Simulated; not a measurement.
A set of 12 reactions (group exchange), with CCSD(T)/CBS values in kJ/mol:

```
                                                                                reaction      ΔE
              `F[CH]([GeH3])CCl` + `C[SiH2][SiH2]S` → `S[SiH2][SiH2][GeH3]` + `CC(F)CCl`   -35.3
                                      `[OH][Ge][Br]` + `CCCC` → `[OH][GeH]` + `CCC(C)Br`   194.3
                             `FC(F)(F)[SiH3]` + `FC=C(F)F` → `FC(F)=C(F)C(F)(F)F` + SiH₄    14.8
                         `OC1([SiH3])[SiH2]S1` + `C#COC` → `COC#C[SiH3]` + `OC1[SiH2]S1`   -45.3
`[SiH3][CH2][AlH][SiH2]Cl` + `N[CH2][ZnH]` → `N[CH]([SiH3])[ZnH]` + `[CH3][AlH][SiH2]Cl`    14.3
                  `[NH2][In]([OH])[C](=O)O` + `CSS` → `[NH2][In]([OH])[SH]` + `CSC(=O)O`  -118.3
               `O/C=C(/O)[CH2][AlH2]` + `F[SiH](F)F` → `F[SiH](F)[AlH2]` + `O/C=C(/O)CF`   279.4
                          `[MgH][O][SiH3]` + `B[SiH2]F` → `F[SiH2]B[SiH3]` + `[OH][MgH]`   130.4
                                          `[SiH3][SiH2]I` + `CC` → `CC[SiH2][SiH3]` + HI   100.9
                                                 `BBC(=N)O` + `CCCl` → `BBCCCl` + `N=CO`   -12.4
                    `C=C[Se]CO` + `F[SiH](F)S[SiH3]` → `C=C[SiH2]S[SiH](F)F` + `OC[SeH]`   -38.9
                 `O[Si](O)(S)[TeH]` + `C[CH2][AlH2]` → `C[CH2][AlH][TeH]` + `O[SiH](O)S`   -73.7
```

Isolated molecules relaxed with PBE0-D4/def2-TZVP; ΔE leaves out vibrations. CBS: MP2 limit from def2 TZ/QZ plus the TZ coupled-cluster correction, frozen cores. This one scheme is used for every species. Double bonds are as drawn, so ΔE can hold a change between cis and trans. Functionals use def2-TZVPP. B3LYP here is the variant with VWN-RPA as its local correlation; programs differ in this. Elements past krypton have def2 core potentials. For Br, Ge, I, In, Mg, Se, Te outer-core shells are correlated without core-valence functions, which leaves a few kJ/mol of doubt a bond. Scalar relativity is left out up to krypton. Each species was taken in one conformer, which may not be the lowest. Close contacts that the SMILES don't draw, and that count in the energies: Cl···Al 2.50 Å in `[SiH3][CH2][AlH][SiH2]Cl`.

**Question.** Give the mean, mean absolute and largest difference (level minus CCSD(T)/CBS, kJ/mol) for: B3LYP-D4, ωB97X-V, B2PLYP, PBE0, B3LYP, HF/def2-TZVPP, MP2/def2-TZVPP, SCS-MP2/def2-TZVPP, CCSD/def2-TZVPP, CCSD(T)/def2-TZVPP, HF/def2-QZVPP, MP2/def2-QZVPP, HF/CBS(def2), CCSD/CBS(def2). (Estimate.)

**Answer.** The calculation gave: 
| level | mean | mean absolute | largest |
| --- | --- | --- | --- |
| B3LYP-D4 | -0.6 | 5.1 | -19.4 |
| ωB97X-V | -2.1 | 3.4 | -15.0 |
| B2PLYP | 0.1 | 4.2 | 9.6 |
| PBE0 | -2.7 | 5.3 | -14.9 |
| B3LYP | -1.1 | 7.3 | -27.2 |
| HF/def2-TZVPP | -3.5 | 13.2 | -32.9 |
| MP2/def2-TZVPP | 2.0 | 5.3 | 23.8 |
| SCS-MP2/def2-TZVPP | 0.6 | 4.0 | 13.6 |
| CCSD/def2-TZVPP | -2.6 | 3.5 | -7.8 |
| CCSD(T)/def2-TZVPP | -2.0 | 2.9 | -8.9 |
| HF/def2-QZVPP | -3.0 | 12.9 | 30.8 |
| MP2/def2-QZVPP | 3.3 | 5.1 | 25.5 |
| HF/CBS(def2) | -2.9 | 12.9 | 31.2 |
| CCSD/CBS(def2) | -0.6 | 1.9 | -5.8 |

The largest T1 diagnostic in the set is 0.017, for `[NH2][In]([OH])[C](=O)O` (customary mark 0.02).

CCSD(T)/CBS is a level of theory with its own doubt, and the functionals carry their triple-zeta basis error, so these figures describe this set and don't rank the functionals.

Wall-clock times of runs on species here (2 to 14 atoms): PBE0-D4/def2-TZVPP single point (48 runs), 0.35 to 9.6 s each on 2 to 4 threads, plus one NVIDIA H100 GPU for 3 of the runs; B3LYP-D4/def2-TZVPP single point (48 runs), 0.4 to 16 s each on 2 to 4 threads, plus one NVIDIA H100 GPU for 3 of the runs; CCSD(T)/def2-QZVPP single point (7 runs), 2 s to 9.2 min each on 2 to 4 threads, plus one NVIDIA H100 GPU for 2 of the runs; MP2/def2-QZVPP single point (39 runs), 3.5 to 79 s each on 2 to 4 threads, plus one NVIDIA H100 GPU for 6 of the runs; CCSD(T)/def2-TZVPP single point (46 runs), 0.8 s to 17 min each on 2 to 4 threads, plus one NVIDIA H100 GPU for 6 of the runs; PBE0-D4/def2-TZVP vibrational analysis (37 runs), 3.6 s to 8.1 min each on 2 to 4 threads, plus one NVIDIA H100 GPU for 3 of the runs. They ran on various AMD EPYC, Arm Neoverse and Intel Xeon processors (where recorded). Some hosts and some GPUs were shared with other jobs. The program was a development build.
